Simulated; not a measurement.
Input: A basis named .json is the Basis Set Exchange file of that set.

Input:
```yaml
crystal:
  periodic: [false, false, false]
  atoms:
    - {symbol: F, position_ang: [0.00000000, 0.00000000, 0.00000000]}
basis:
  gaussian:
    orbitals: aug-cc-pVTZ
    fitting: {mean_field: def2-universal-jkfit, correlation: aug-cc-pVTZ-RIFIT.json}
total_charge: -1
magnetization: {spin_polarized: false}
correlation: {method: mp2, electrons: outside_noble_gas}
scf: {lower_state_search: full}
```

Q: Which total energy does the run end on?

A: -99.74578 Eh (RI-MP2/aug-cc-pVTZ). The basis has 46 functions.
